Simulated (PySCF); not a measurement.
# In(NHMe2)Me3 in a uniform electric field

Species: In(NHMe2)Me3, C5H16InN.
Geometry (PBE0-D3(BJ)/def2-SVP, Å), atoms numbered from 1 in this order:
```
atom  x, y, z in Å
In1   -0.2214   -0.0208   -1.1337
N2    -0.1872   -0.0076    1.2899
C3     0.3262    1.2520    1.8079
C4     0.5130   -1.1743    1.8074
H5    -1.1783   -0.0854    1.5167
H6    -0.2708    2.0857    1.4136
H7     1.3632    1.3885    1.4670
H8     0.3172    1.2919    2.9130
H9     0.5033   -1.2191    2.9124
H10    0.0528   -2.0889    1.4085
H11    1.5602   -1.1482    1.4717
C12    1.9469   -0.0334   -1.4158
H13    2.1934    0.0540   -2.4859
H14    2.4002   -0.9678   -1.0492
H15    2.4276    0.8136   -0.9003
C16   -1.3205    1.8564   -1.3742
H17   -2.1939    1.9001   -0.7031
H18   -1.6993    1.9459   -2.4046
H19   -0.6861    2.7346   -1.1764
C20   -1.3395   -1.8940   -1.3158
H21   -2.1971   -1.9163   -0.6234
H22   -0.7085   -2.7734   -1.1129
H23   -1.7442   -2.0040   -2.3344
```

Level: PBE0/def2-SVPD (PySCF); nuclei fixed, core orbitals frozen in the response. Permanent dipole (0.063, 0.027, 3.889) D (1 au = 2.5417 D). Static polarisability (au):

```
x   112.92  -0.34   3.17
y    -0.34 117.23  -0.10
z     3.17  -0.10 108.41
```

Only the terms in μ and α are kept: μ(F) = μ + αF and ΔE = −μ·F − ½ F·αF.

Problem. A field of 0.01 au (0.514 V/Å) is applied along each axis in both senses. Find the induced dipole, the size of the total dipole and the two energy terms.

Solution. 
```tsv
field along	induced x (D)	induced y (D)	induced z (D)	total size (D)	−μ·F (kJ/mol)	−½F·αF (kJ/mol)
+x	2.870	-0.009	0.081	4.936	-0.651	-14.824
−x	-2.870	0.009	-0.081	4.731	+0.651	-14.824
+y	-0.009	2.980	-0.003	4.914	-0.279	-15.389
−y	0.009	-2.980	0.003	4.885	+0.279	-15.389
+z	0.081	-0.003	2.756	6.646	-40.171	-14.232
−z	-0.081	0.003	-2.756	1.134	+40.171	-14.232
```

Problem. For the field (-0.0010, 0.0070, 0.0030) au, what is the induced dipole, and what angle does it make with the field?

Solution. αF = (-0.269, 2.086, 0.817) D, at 1.9° to the field. The polarisability along this direction, F·αF/F², is 115.50 au, against a mean of 112.85 au.

Problem. At what field along the permanent dipole would the induced dipole along it equal the permanent one, in this linear picture?

Solution. The polarisability along the dipole is 108.51 au, so F = 1.5303 au / 108.51 au = 0.0141 au = 0.73 V/Å; higher-order terms are ignored.

Problem. What field makes μF equal to kT at 100 K?

Solution. kT = 0.3167 × 10⁻³ Eh, so F = 0.000207 au = 1.06 MV/cm.

Problem. Induction energy −ᾱe²/2R⁴ of a unit charge at 18 Å, the molecule taken as a point?

Solution. R = 34.02 bohr, so the energy is −112.9/(2 × 34.02⁴) Eh = -0.111 kJ/mol. The charge–dipole term at its most favourable orientation, −μe/R², is -3.47 kJ/mol.

Geometry: PBE0-D3(BJ)/def2-SVP; no solvent, vibrations or thermal averaging. Atoms past krypton carry effective core potentials; spin–orbit coupling is left out.

The run behind these numbers computed excited states as well. The run took 5.6 min wall, 3.9 min CPU (grids of density and orbitals included) on one thread, Intel Xeon at 2.50 GHz (x86_64), no GPU, shared host, and the process peaked at 1.3 GiB of memory.
